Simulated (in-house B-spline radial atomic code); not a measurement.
The outermost shell (largest non-relativistic mean radius) with and without relativity; Dirac values are averaged over j. Computed with an all-electron radial atomic-structure program (B-spline basis): non-relativistic Hartree-Fock and Dirac-Hartree-Fock, averages of the configuration (point nuclei without relativity, finite nuclei with it).

For ions that NIST doesn't list, the configuration is carried over from the isoelectronic series.

```csv
ion,configuration,outermost shell,radius non-relativistic (bohr),radius Dirac (bohr),radius change (%),level non-relativistic (eV),level Dirac (eV),spin-orbit splitting (eV)
Ca3+,[Ne] 3s2 3p5,3p,1.2128,1.2113,-0.12402,-67.993,-68.017,0.44444
Se3+,[Ar] 3d10 4s2 4p1,?,?,?,?,?,?,?
Rh3+,[Kr] 4d6,?,?,?,?,?,?,?
Sm3+,[Xe] 4f5,5p,1.6298,1.5945,-2.1695,-55.089,-56.225,4.1548
Tb3+,[Xe] 4f8,?,?,?,?,?,?,?
Tm3+,[Xe] 4f12,5p,1.4707,1.4217,-3.3331,-61.007,-63.227,6.5913
Ta3+,[Xe] 4f14 5d2,5d,1.8094,1.8434,1.8797,-35.563,-34.444,0.65262
Re3+,[Xe] 4f14 5d4,5d,1.6447,1.6718,1.6452,-39.988,-38.76,0.99799
Ir3+,[Xe] 4f14 5d6,5d,1.5136,1.5357,1.4606,-44.378,-43.038,1.4092
U3+,[Rn] 5f3,6p,1.872,1.779,-4.9665,-48.921,-51.801,10.004
Fl3+,[Rn] 5f14 6d10 7s1,7s,2.6534,2.0443,-22.954,-32.616,-45.114,-
Ts3+,[Rn] 5f14 6d10 7s2 7p2,7p,2.617,2.4158,-7.6884,-32.758,-35.476,11.444
```

(1) Fill in the row of Se3+.

(2) Fill in the row of Rh3+.

(3) Fill in the row of Tb3+.

Answers

(1) outermost shell: 4p; radius non-relativistic (bohr): 1.9121; radius Dirac (bohr): 1.9035; radius change (%): -0.45137; level non-relativistic (eV): -41.930; level Dirac (eV): -42.03; spin-orbit splitting (eV): 0.54887.

(2) outermost shell: 4d; radius non-relativistic (bohr): 1.352; radius Dirac (bohr): 1.3625; radius change (%): 0.77906; level non-relativistic (eV): -47.210; level Dirac (eV): -46.591; spin-orbit splitting (eV): 0.49129.

(3) outermost shell: 5p; radius non-relativistic (bohr): 1.5555; radius Dirac (bohr): 1.5141; radius change (%): -2.6571; level non-relativistic (eV): -57.721; level Dirac (eV): -59.286; spin-orbit splitting (eV): 5.1009.

Timing: 24 timed runs behind this took 0.03 to 2.4 s of wall time each (median 0.44 s), on one thread (processor not recorded).
